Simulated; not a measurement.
Charge is removed step by step from the 2p down level of Lv, starting from [He] 2s2 2p(up 3, down 3) 3s2 3p6 3d10 4s2 4p6 4d10 4f14 5s2 5p6 5d10 5f14 6s2 6p6 6d10 7s2 7p4. All-electron calculation, scalar-relativistic Kohn-Sham, r2SCAN, spin-polarised, spherical densities, finite nucleus; open shells are filled with parallel spins first (spin-orbit coupling, left out, can overturn this in heavy ions); meta-GGA in the generalised Kohn-Sham scheme; Fermi nuclear charge, rms radius 6.12 fm (estimated from 0.836 A^(1/3) + 0.57 fm). Program: a radial shooting solver on a logarithmic mesh with Libxc functionals.

removed (e)  E - E(0) (eV)  eigenvalue (eV)  E minus straight line (eV)
0                    0.000           -32177                       0.000
0.25                8029.6           -32282                     -39.295
0.5                16085.5           -32387                     -52.356
0.75                 24168           -32491                     -39.235
1                    32276           -32595                       0.000

Removing the whole electron costs 32276 eV by Delta-SCF, against 32177 eV from minus the eigenvalue at the starting occupation. Slater's transition state (half an electron removed) gives 32387 eV. Integrating minus the eigenvalue over the occupation (Janak's theorem) gives 32386 eV. In this scalar-relativistic scheme the density is built from large components alone, so the theorem holds only approximately. The mean slope of the eigenvalue, de/dn, is 417 eV per electron.

Run times: 5 timed runs behind this took 0.35 to 0.36 s of wall time each (median 0.35 s), on one thread (processor not recorded).
